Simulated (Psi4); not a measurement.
C₃H₁₂AsGa (SMILES [AsH3].[CH3][Ga]([CH3])[CH3]), singlet, geometry from GFN2-xTB (such geometries of metal compounds can be far from the true shape); PBE0/3-21G (Psi4 1.11).

The Psi4 input:
```
memory 2 GB

molecule mol {
0 1
Ga   -0.737832    0.541728    0.708226
C    -0.087444    2.381781    0.103080
H     1.005694    2.391584    0.023989
H    -0.365769    3.172875    0.805631
H    -0.495896    2.653194   -0.875497
C    -0.056010   -0.263110    2.455076
H     0.867315    0.223184    2.784672
H     0.152751   -1.331227    2.331132
H    -0.782944   -0.168254    3.267217
C    -2.242385   -0.390442   -0.316441
H    -3.221025    0.054985   -0.114181
H    -2.307096   -1.450426   -0.049639
H    -2.077163   -0.325890   -1.398107
As    1.228048   -0.875684   -1.103145
H     0.815372   -0.117155   -2.319696
H     0.570322   -2.097661   -1.655760
H     2.500694   -1.270582   -1.801272
}

set {
  basis 3-21g
  reference rks
}

energy('pbe0')
print_variables()
```

Question: What does Psi4 print? Leave out banner, timings and long lists.

Answer: 
```
   => Loading Basis Set <=

    Name: 3-21G
    Role: ORBITAL
    Keyword: BASIS

         ---------------------------------------------------------
                                   SCF
               by Justin Turney, Rob Parrish, Andy Simmonett
                          and Daniel G. A. Smith
                              RKS Reference
         ---------------------------------------------------------

  ==> Geometry <==

    Molecular point group: c1
    Full point group: C1

    Geometry (in Angstrom), charge = 0, multiplicity = 1:

       Center              X                  Y                   Z               Mass
    ------------   -----------------  -----------------  -----------------  -----------------
         GA          -0.785543986462     0.571850683346     0.739108484209    68.925573500000
         C           -0.135155986462     2.411903683346     0.133962484209    12.000000000000
         H            0.957982013538     2.421706683346     0.054871484209     1.007825032230
         H           -0.413480986462     3.202997683346     0.836513484209     1.007825032230
         H           -0.543607986462     2.683316683346    -0.844614515791     1.007825032230
         C           -0.103721986462    -0.232987316654     2.485958484209    12.000000000000
         H            0.819603013538     0.253306683346     2.815554484209     1.007825032230
         H            0.105039013538    -1.301104316654     2.362014484209     1.007825032230
         H           -0.830655986462    -0.138131316654     3.298099484209     1.007825032230
         C           -2.290096986462    -0.360319316654    -0.285558515791    12.000000000000
         H           -3.268736986462     0.085107683346    -0.083298515791     1.007825032230
         H           -2.354807986462    -1.420303316654    -0.018756515791     1.007825032230
         H           -2.124874986462    -0.295767316654    -1.367224515791     1.007825032230
         AS           1.180336013538    -0.845561316654    -1.072262515791    74.921594570000
         H            0.767660013538    -0.087032316654    -2.288813515791     1.007825032230
         H            0.522610013538    -2.067538316654    -1.624877515791     1.007825032230
         H            2.452982013538    -1.240459316654    -1.770389515791     1.007825032230

  Running in c1 symmetry.

  Rotational constants: A =      0.07942  B =      0.03046  C =      0.03038 [cm^-1]
  Rotational constants: A =   2380.92518  B =    913.06543  C =    910.62463 [MHz]
  Nuclear repulsion =  624.217203845738482

  Charge       = 0
  Multiplicity = 1
  Electrons    = 94
  Nalpha       = 47
  Nbeta        = 47

  ==> Algorithm <==

  SCF Algorithm Type is DF.
  DIIS enabled.
  MOM disabled.
  Fractional occupation disabled.
  Guess Type is SAD.
  Energy threshold   = 1.00e-06
  Density threshold  = 1.00e-06
  Integral threshold = 1.00e-12

  ==> Primary Basis <==

  Basis Set: 3-21G
    Blend: 3-21G
    Number of shells: 59
    Number of basis functions: 97
    Number of Cartesian functions: 97
    Spherical Harmonics?: false
    Max angular momentum: 2

  ==> DFT Potential <==

   => LibXC <=

    Version 7.1.2
    S. Lehtola, C. Steigemann, M. J. T. Oliveira, and M. A. L. Marques,  SoftwareX 7, 1–5 (2018) (10.1016/j.softx.2017.11.002)

   => Composite Functional: PBE0 <=

    PBE0 Hyb-GGA Exchange-Correlation Functional

    C. Adamo and V. Barone,  J. Chem. Phys. 110, 6158 (1999) (10.1063/1.478522)
    M. Ernzerhof and G. E. Scuseria,  J. Chem. Phys. 110, 5029 (1999) (10.1063/1.478401)

    Deriv               =              1
    GGA                 =           TRUE
    Meta                =          FALSE

    Exchange Hybrid     =           TRUE
    MP2 Hybrid          =          FALSE

   => Exchange Functionals <=

    0.7500   Perdew, Burke & Ernzerhof

   => Exact (HF) Exchange <=

    0.2500               HF

   => Correlation Functionals <=

    1.0000   Perdew, Burke & Ernzerhof

   => LibXC Density Thresholds  <==

    XC_HYB_GGA_XC_PBEH:  1.00E-15

   => Molecular Quadrature <=

    Radial Scheme          =       TREUTLER
    Pruning Scheme         =           NONE
    Nuclear Scheme         =       TREUTLER

    Blocking Scheme        =         OCTREE
    BS radius alpha        =              1
    Pruning alpha          =              1
    Radial Points          =             75
    Spherical Points       =            302
    Total Points           =         364378
    Total Blocks           =           2721
    Max Points             =            256
    Max Functions          =             87
    Weights Tolerance      =       1.00E-15

   => Loading Basis Set <=

    Name: (3-21G AUX)
    Role: JKFIT
    Keyword: DF_BASIS_SCF

  ==> Integral Setup <==

  SCF_SUBTYPE=INCORE selected. In-core MEM_DF algorithm will be used.
  Using in-core AOs.

  ==> MemDFJK: Density-Fitted J/K Matrices <==

    J tasked:                   Yes
    K tasked:                   Yes
    wK tasked:                   No
    Algorithm:                 Core
    Schwarz Cutoff:           1E-12
    Mask sparsity (%):       9.9904
    Fitting Condition:        1E-10

   => Auxiliary Basis Set <=

  Basis Set: (3-21G AUX)
    Blend: DEF2-UNIVERSAL-JKFIT
    Number of shells: 267
    Number of basis functions: 1249
    Number of Cartesian functions: 1249
    Spherical Harmonics?: false
    Max angular momentum: 5

  Minimum eigenvalue in the overlap matrix is 7.2887401150E-03.
  Reciprocal condition number of the overlap matrix is 1.6296153804E-03.
    Using symmetric orthogonalization.

  ==> Pre-Iterations <==

  SCF Guess: Superposition of Atomic Densities via on-the-fly atomic UHF (no occupation information).

   -------------------------
    Irrep   Nso     Nmo
   -------------------------
     A         97      97
   -------------------------
    Total      97      97
   -------------------------

  ==> Iterations <==

                           Total Energy        Delta E     RMS |[F,P]|

   @DF-RKS iter SAD: -4253.38359334195229   -4.25338e+03   0.00000e+00
   @DF-RKS iter   1: -4259.67619529067088   -6.29260e+00   1.53492e-02 DIIS/ADIIS
   @DF-RKS iter   2: -4260.09220483485115   -4.16010e-01   1.06301e-02 DIIS/ADIIS
   @DF-RKS iter   3: -4260.73751609225110   -6.45311e-01   1.62752e-03 DIIS/ADIIS
   @DF-RKS iter   4: -4260.75093876192568   -1.34227e-02   6.23347e-04 DIIS/ADIIS
   @DF-RKS iter   5: -4260.75286788604626   -1.92912e-03   1.30964e-04 DIIS/ADIIS
   @DF-RKS iter   6: -4260.75296529631214   -9.74103e-05   1.68318e-05 DIIS
   @DF-RKS iter   7: -4260.75296768452790   -2.38822e-06   4.77146e-06 DIIS
   @DF-RKS iter   8: -4260.75296780462577   -1.20098e-07   1.56906e-06 DIIS
   @DF-RKS iter   9: -4260.75296781795714   -1.33314e-08   2.90249e-07 DIIS
  Energy and wave function converged.

  ==> Post-Iterations <==

   Electrons on quadrature grid:
      Ntotal   =   94.0000363294 ; deviation = 3.633e-05

    Orbital Energies [Eh]
    ---------------------

    Doubly Occupied:

[...]
    Virtual:

[...]
    Final Occupation by Irrep:
              A
    DOCC [    47 ]
    NA   [    47 ]
    NB   [    47 ]

  @DF-RKS Final Energy: -4260.75296781795714

   => Energetics <=

    Nuclear Repulsion Energy =            624.2172038457384815
    One-Electron Energy =               -7185.8920219786577945
    Two-Electron Energy =                2435.4732665919209467
    DFT Exchange-Correlation Energy =    -134.5514162769584345
    Empirical Dispersion Energy =           0.0000000000000000
    VV10 Nonlocal Energy =                  0.0000000000000000
    Total Energy =                      -4260.7529678179571420

Computation Completed

Properties will be evaluated at   0.000000,   0.000000,   0.000000 [a0]

Properties computed using the SCF density matrix

 Multipole Moments:

 ------------------------------------------------------------------------------------
     Multipole            Electronic (a.u.)      Nuclear  (a.u.)        Total (a.u.)
 ------------------------------------------------------------------------------------

 L = 1.  Multiply by 2.5417464519 to convert [e a0] to [Debye]
 Dipole X            :          8.8592457           -8.4752586            0.3839871
 Dipole Y            :         -5.6846543            5.3508148           -0.3338395
 Dipole Z            :         -6.0397369            5.4857871           -0.5539498
 Magnitude           :                                                    0.7521670

 ------------------------------------------------------------------------------------

  Variable Map:
  ----------------------------------------------------------------------------
[...]
  Array Variable Map:
  ----------------------------------------------------------------------------
[...]
[...]
```
